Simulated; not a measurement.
## Molecular dynamics of CH₆BFS

Input file:

```yaml
crystal:
  periodic: [false, false, false]
  atoms:
    - { symbol: B, position_ang: [-0.101557, 0.229676, 0.230067] }
    - { symbol: H, position_ang: [-0.417205, -0.279318, 1.419118] }
    - { symbol: F, position_ang: [1.147237, -0.159422, -0.073778] }
    - { symbol: C, position_ang: [-1.310223, 0.053236, -0.77393] }
    - { symbol: H, position_ang: [-1.450879, -1.005484, -1.006774] }
    - { symbol: H, position_ang: [-2.251882, 0.437477, -0.377119] }
    - { symbol: H, position_ang: [-1.096325, 0.577618, -1.707882] }
    - { symbol: S, position_ang: [-0.037374, 2.23764, 0.912705] }
    - { symbol: H, position_ang: [1.245272, 2.224452, 1.285778] }
    - { symbol: H, position_ang: [-0.298863, 0.749324, 1.549213] }
basis:
  gaussian: { orbitals: def2-SVP }
hamiltonian:
  xc: hf
md:
  timestep: 0.5
  n_steps: 200
  ensemble: nve
  temperature: 300.0
  initial_velocities: maxwell_boltzmann
  seed: 4342
```

Command:

```bash
$ dft run input.yaml --threads 1 --pin off --max-ram 2048MiB --backend cpu --events-out ev --progress --plain --runs-dir out
```

It starts at the highest image of a converged band. Of that band: Neighbouring images differ by up to 1.8 eV, so the band resolves the path poorly. A vibrational analysis at the climbing image gives one clearly imaginary mode, 1417i cm⁻¹: a first-order saddle point.

Output, in part (one step line in 3, the closing report, with atoms numbered from 0):

```
md step     0: t =     0.00 fs  T =   300.0 K  F+E_penalty+E_count = -15313.33646374 eV  E_kin = 0.310224 eV  conserved = -15313.02623974 eV  (33 SCF iters)
md step     3: t =     1.50 fs  T =   266.0 K  F+E_penalty+E_count = -15313.30104391 eV  E_kin = 0.275024 eV  conserved = -15313.02602039 eV  (35 SCF iters)
md step     6: t =     3.00 fs  T =   194.4 K  F+E_penalty+E_count = -15313.22660613 eV  E_kin = 0.201067 eV  conserved = -15313.02553941 eV  (34 SCF iters)
md step     9: t =     4.50 fs  T =   149.9 K  F+E_penalty+E_count = -15313.18015695 eV  E_kin = 0.155008 eV  conserved = -15313.02514927 eV  (34 SCF iters)
md step    12: t =     6.00 fs  T =   186.1 K  F+E_penalty+E_count = -15313.21746682 eV  E_kin = 0.192408 eV  conserved = -15313.02505839 eV  (34 SCF iters)
md step    15: t =     7.50 fs  T =   317.0 K  F+E_penalty+E_count = -15313.35304968 eV  E_kin = 0.327755 eV  conserved = -15313.02529442 eV  (34 SCF iters)
md step    18: t =     9.00 fs  T =   513.6 K  F+E_penalty+E_count = -15313.55675229 eV  E_kin = 0.531089 eV  conserved = -15313.02566359 eV  (33 SCF iters)
md step    21: t =    10.50 fs  T =   728.6 K  F+E_penalty+E_count = -15313.77943109 eV  E_kin = 0.753476 eV  conserved = -15313.02595537 eV  (33 SCF iters)
md step    24: t =    12.00 fs  T =   925.7 K  F+E_penalty+E_count = -15313.98325437 eV  E_kin = 0.957207 eV  conserved = -15313.02604754 eV  (33 SCF iters)
md step    27: t =    13.50 fs  T =  1097.9 K  F+E_penalty+E_count = -15314.16111883 eV  E_kin = 1.135268 eV  conserved = -15313.02585035 eV  (33 SCF iters)
md step    30: t =    15.00 fs  T =  1270.6 K  F+E_penalty+E_count = -15314.33960193 eV  E_kin = 1.313908 eV  conserved = -15313.02569366 eV  (34 SCF iters)
md step    33: t =    16.50 fs  T =  1466.3 K  F+E_penalty+E_count = -15314.54188571 eV  E_kin = 1.516222 eV  conserved = -15313.02566408 eV  (33 SCF iters)
md step    36: t =    18.00 fs  T =  1686.6 K  F+E_penalty+E_count = -15314.77000863 eV  E_kin = 1.744056 eV  conserved = -15313.02595248 eV  (36 SCF iters)
md step    39: t =    19.50 fs  T =  1894.2 K  F+E_penalty+E_count = -15314.98515084 eV  E_kin = 1.958757 eV  conserved = -15313.02639400 eV  (35 SCF iters)
md step    42: t =    21.00 fs  T =  2034.7 K  F+E_penalty+E_count = -15315.13055962 eV  E_kin = 2.104022 eV  conserved = -15313.02653783 eV  (35 SCF iters)
md step    45: t =    22.50 fs  T =  2086.0 K  F+E_penalty+E_count = -15315.18357523 eV  E_kin = 2.157123 eV  conserved = -15313.02645228 eV  (35 SCF iters)
md step    48: t =    24.00 fs  T =  2062.8 K  F+E_penalty+E_count = -15315.15913678 eV  E_kin = 2.133114 eV  conserved = -15313.02602297 eV  (35 SCF iters)
md step    51: t =    25.50 fs  T =  2016.8 K  F+E_penalty+E_count = -15315.11127168 eV  E_kin = 2.085572 eV  conserved = -15313.02570003 eV  (56 SCF iters)
md step    54: t =    27.00 fs  T =  1989.3 K  F+E_penalty+E_count = -15315.08270717 eV  E_kin = 2.057129 eV  conserved = -15313.02557782 eV  (33 SCF iters)
md step    57: t =    28.50 fs  T =  1993.7 K  F+E_penalty+E_count = -15315.08732930 eV  E_kin = 2.061669 eV  conserved = -15313.02566027 eV  (33 SCF iters)
md step    60: t =    30.00 fs  T =  2015.1 K  F+E_penalty+E_count = -15315.10977526 eV  E_kin = 2.083791 eV  conserved = -15313.02598444 eV  (34 SCF iters)
md step    63: t =    31.50 fs  T =  2014.5 K  F+E_penalty+E_count = -15315.10936271 eV  E_kin = 2.083170 eV  conserved = -15313.02619260 eV  (33 SCF iters)
md step    66: t =    33.00 fs  T =  1966.0 K  F+E_penalty+E_count = -15315.05920894 eV  E_kin = 2.032978 eV  conserved = -15313.02623069 eV  (34 SCF iters)
md step    69: t =    34.50 fs  T =  1871.6 K  F+E_penalty+E_count = -15314.96128647 eV  E_kin = 1.935410 eV  conserved = -15313.02587640 eV  (34 SCF iters)
md step    72: t =    36.00 fs  T =  1776.9 K  F+E_penalty+E_count = -15314.86297415 eV  E_kin = 1.837411 eV  conserved = -15313.02556270 eV  (34 SCF iters)
md step    75: t =    37.50 fs  T =  1723.0 K  F+E_penalty+E_count = -15314.80719451 eV  E_kin = 1.781688 eV  conserved = -15313.02550661 eV  (33 SCF iters)
md step    78: t =    39.00 fs  T =  1720.4 K  F+E_penalty+E_count = -15314.80454545 eV  E_kin = 1.779033 eV  conserved = -15313.02551238 eV  (34 SCF iters)
md step    81: t =    40.50 fs  T =  1762.3 K  F+E_penalty+E_count = -15314.84819632 eV  E_kin = 1.822352 eV  conserved = -15313.02584433 eV  (34 SCF iters)
md step    84: t =    42.00 fs  T =  1804.9 K  F+E_penalty+E_count = -15314.89265441 eV  E_kin = 1.866441 eV  conserved = -15313.02621336 eV  (58 SCF iters)
md step    87: t =    43.50 fs  T =  1802.2 K  F+E_penalty+E_count = -15314.88989066 eV  E_kin = 1.863649 eV  conserved = -15313.02624196 eV  (38 SCF iters)
md step    90: t =    45.00 fs  T =  1753.8 K  F+E_penalty+E_count = -15314.83940953 eV  E_kin = 1.813555 eV  conserved = -15313.02585480 eV  (37 SCF iters)
md step    93: t =    46.50 fs  T =  1707.7 K  F+E_penalty+E_count = -15314.79151251 eV  E_kin = 1.765928 eV  conserved = -15313.02558495 eV  (37 SCF iters)
md step    96: t =    48.00 fs  T =  1697.7 K  F+E_penalty+E_count = -15314.78120784 eV  E_kin = 1.755548 eV  conserved = -15313.02565946 eV  (37 SCF iters)
md step    99: t =    49.50 fs  T =  1720.4 K  F+E_penalty+E_count = -15314.80457151 eV  E_kin = 1.779080 eV  conserved = -15313.02549177 eV  (37 SCF iters)
md step   102: t =    51.00 fs  T =  1791.1 K  F+E_penalty+E_count = -15314.87763267 eV  E_kin = 1.852106 eV  conserved = -15313.02552624 eV  (37 SCF iters)
md step   105: t =    52.50 fs  T =  1900.3 K  F+E_penalty+E_count = -15314.99115852 eV  E_kin = 1.965055 eV  conserved = -15313.02610329 eV  (37 SCF iters)
md step   108: t =    54.00 fs  T =  1983.5 K  F+E_penalty+E_count = -15315.07750768 eV  E_kin = 2.051082 eV  conserved = -15313.02642568 eV  (38 SCF iters)
md step   111: t =    55.50 fs  T =  2006.6 K  F+E_penalty+E_count = -15315.10109830 eV  E_kin = 2.074952 eV  conserved = -15313.02614667 eV  (37 SCF iters)
md step   114: t =    57.00 fs  T =  2004.8 K  F+E_penalty+E_count = -15315.09901647 eV  E_kin = 2.073121 eV  conserved = -15313.02589572 eV  (37 SCF iters)
md step   117: t =    58.50 fs  T =  2007.5 K  F+E_penalty+E_count = -15315.10202450 eV  E_kin = 2.075924 eV  conserved = -15313.02610015 eV  (38 SCF iters)
md step   120: t =    60.00 fs  T =  1997.7 K  F+E_penalty+E_count = -15315.09166706 eV  E_kin = 2.065796 eV  conserved = -15313.02587088 eV  (38 SCF iters)
md step   123: t =    61.50 fs  T =  1999.3 K  F+E_penalty+E_count = -15315.09298989 eV  E_kin = 2.067449 eV  conserved = -15313.02554055 eV  (38 SCF iters)
md step   126: t =    63.00 fs  T =  2039.0 K  F+E_penalty+E_count = -15315.13458333 eV  E_kin = 2.108470 eV  conserved = -15313.02611314 eV  (37 SCF iters)
md step   129: t =    64.50 fs  T =  2053.3 K  F+E_penalty+E_count = -15315.14971543 eV  E_kin = 2.123236 eV  conserved = -15313.02647925 eV  (36 SCF iters)
md step   132: t =    66.00 fs  T =  1999.7 K  F+E_penalty+E_count = -15315.09394399 eV  E_kin = 2.067819 eV  conserved = -15313.02612482 eV  (36 SCF iters)
md step   135: t =    67.50 fs  T =  1920.6 K  F+E_penalty+E_count = -15315.01184660 eV  E_kin = 1.986052 eV  conserved = -15313.02579446 eV  (36 SCF iters)
md step   138: t =    69.00 fs  T =  1854.4 K  F+E_penalty+E_count = -15314.94362711 eV  E_kin = 1.917581 eV  conserved = -15313.02604637 eV  (37 SCF iters)
md step   141: t =    70.50 fs  T =  1778.0 K  F+E_penalty+E_count = -15314.86450795 eV  E_kin = 1.838609 eV  conserved = -15313.02589880 eV  (37 SCF iters)
md step   144: t =    72.00 fs  T =  1712.8 K  F+E_penalty+E_count = -15314.79639014 eV  E_kin = 1.771127 eV  conserved = -15313.02526294 eV  (37 SCF iters)
md step   147: t =    73.50 fs  T =  1723.5 K  F+E_penalty+E_count = -15314.80790439 eV  E_kin = 1.782229 eV  conserved = -15313.02567547 eV  (58 SCF iters)
md step   150: t =    75.00 fs  T =  1767.9 K  F+E_penalty+E_count = -15314.85443186 eV  E_kin = 1.828190 eV  conserved = -15313.02624201 eV  (37 SCF iters)
md step   153: t =    76.50 fs  T =  1780.2 K  F+E_penalty+E_count = -15314.86694404 eV  E_kin = 1.840871 eV  conserved = -15313.02607341 eV  (37 SCF iters)
md step   156: t =    78.00 fs  T =  1775.4 K  F+E_penalty+E_count = -15314.86174638 eV  E_kin = 1.835922 eV  conserved = -15313.02582473 eV  (37 SCF iters)
md step   159: t =    79.50 fs  T =  1779.0 K  F+E_penalty+E_count = -15314.86573725 eV  E_kin = 1.839587 eV  conserved = -15313.02614982 eV  (38 SCF iters)
md step   162: t =    81.00 fs  T =  1758.2 K  F+E_penalty+E_count = -15314.84428765 eV  E_kin = 1.818143 eV  conserved = -15313.02614513 eV  (37 SCF iters)
md step   165: t =    82.50 fs  T =  1722.6 K  F+E_penalty+E_count = -15314.80667950 eV  E_kin = 1.781280 eV  conserved = -15313.02539903 eV  (37 SCF iters)
md step   168: t =    84.00 fs  T =  1749.5 K  F+E_penalty+E_count = -15314.83483784 eV  E_kin = 1.809141 eV  conserved = -15313.02569732 eV  (36 SCF iters)
md step   171: t =    85.50 fs  T =  1810.2 K  F+E_penalty+E_count = -15314.89806896 eV  E_kin = 1.871861 eV  conserved = -15313.02620845 eV  (36 SCF iters)
md step   174: t =    87.00 fs  T =  1844.5 K  F+E_penalty+E_count = -15314.93334067 eV  E_kin = 1.907360 eV  conserved = -15313.02598074 eV  (36 SCF iters)
md step   177: t =    88.50 fs  T =  1874.4 K  F+E_penalty+E_count = -15314.96404058 eV  E_kin = 1.938312 eV  conserved = -15313.02572901 eV  (36 SCF iters)
md step   180: t =    90.00 fs  T =  1927.7 K  F+E_penalty+E_count = -15315.01945209 eV  E_kin = 1.993410 eV  conserved = -15313.02604226 eV  (37 SCF iters)
md step   183: t =    91.50 fs  T =  1969.0 K  F+E_penalty+E_count = -15315.06234224 eV  E_kin = 2.036111 eV  conserved = -15313.02623089 eV  (36 SCF iters)
md step   186: t =    93.00 fs  T =  1980.8 K  F+E_penalty+E_count = -15315.07390275 eV  E_kin = 2.048266 eV  conserved = -15313.02563691 eV  (36 SCF iters)
md step   189: t =    94.50 fs  T =  2021.0 K  F+E_penalty+E_count = -15315.11569052 eV  E_kin = 2.089920 eV  conserved = -15313.02577023 eV  (37 SCF iters)
md step   192: t =    96.00 fs  T =  2078.1 K  F+E_penalty+E_count = -15315.17516931 eV  E_kin = 2.148891 eV  conserved = -15313.02627818 eV  (36 SCF iters)
md step   195: t =    97.50 fs  T =  2096.9 K  F+E_penalty+E_count = -15315.19452489 eV  E_kin = 2.168338 eV  conserved = -15313.02618707 eV  (37 SCF iters)
md step   198: t =    99.00 fs  T =  2084.8 K  F+E_penalty+E_count = -15315.18184955 eV  E_kin = 2.155864 eV  conserved = -15313.02598583 eV  (37 SCF iters)
md step   200: t =   100.00 fs  T =  2072.4 K  F+E_penalty+E_count = -15315.16902689 eV  E_kin = 2.142981 eV  conserved = -15313.02604592 eV  (57 SCF iters)
Total energy: -15315.16902689 eV, -562.8220807440 hartree
Atom 0 at     0.042590     0.805771    -0.145934 Å, force    -0.656045    -0.841952     0.633444 eV/Å
Atom 1 at    -1.410790    -7.714397     7.285023 Å, force     0.073218     0.260386     0.038281 eV/Å
Atom 2 at     1.059515    -0.077169    -0.048257 Å, force    -0.413190     1.446036    -0.029968 eV/Å
Atom 3 at    -1.257021     0.207838    -0.835529 Å, force     0.210173     0.871725    -0.413658 eV/Å
Atom 4 at    -1.803402    -0.366557    -0.059131 Å, force     0.323436    -0.070819    -0.661742 eV/Å
Atom 5 at    -1.971481     0.947294    -1.293626 Å, force     0.846002    -0.770797     0.493284 eV/Å
Atom 6 at    -0.791351    -0.426410    -1.617102 Å, force    -0.989867    -0.131248     0.317557 eV/Å
Atom 7 at     0.008398     2.444202     0.696538 Å, force     0.665671    -0.628676    -0.656082 eV/Å
Atom 8 at     1.333925     2.543531     0.826570 Å, force     0.013818     0.125730     0.317166 eV/Å
Atom 9 at    -1.609034    -8.419834     7.181209 Å, force    -0.073217    -0.260386    -0.038284 eV/Å
Dipole moment:    -0.014036     0.052120    -0.091130 e Å
```

All steps were run. The conserved energy stayed within 0.12 meV per atom of its start (net change 0.019 meV per atom), so the integration is sound. The kinetic energy rose, since the run started high on the potential surface and went downhill. It ends in pieces (CH4BFS + H2), so much of that is their flight and rotation, not heat. A run of 0.1 ps of so small a system gives no equilibrium averages. The orbitals stay closed-shell, which can raise the energy where a bond breaks towards radicals; this wasn't checked here.

Between its relaxed ends the band would form B1–S8, H2–H10 and break B1–H2, S8–H10. These pairs go: B1–S8 2.12 → 1.84 Å, H2–H10 1.04 → 0.74 Å, B1–H2 1.33 → 11.40 Å, S8–H10 1.64 → 12.76 Å. In the last frame they stand as after the step (other bonds may differ from the relaxed reactants and products). Also parted: B1–H10 1.43 → 11.90 Å. It ends as CH4BFS + H2. Pairs count as bonded within 1.25 times the sum of covalent radii (0.12 Å more for H–H).

Last frame:

```xyz
10
Properties=species:S:1:pos:R:3
B 0.043 0.806 -0.146
H -1.411 -7.714 7.285
F 1.060 -0.077 -0.048
C -1.257 0.208 -0.836
H -1.803 -0.367 -0.059
H -1.972 0.947 -1.294
H -0.791 -0.426 -1.617
S 0.008 2.444 0.697
H 1.334 2.543 0.827
H -1.609 -8.420 7.181
```

Run time: 3.6 min on 1 thread of Arm Neoverse V2, on a shared host, peak memory 0.16 GiB.
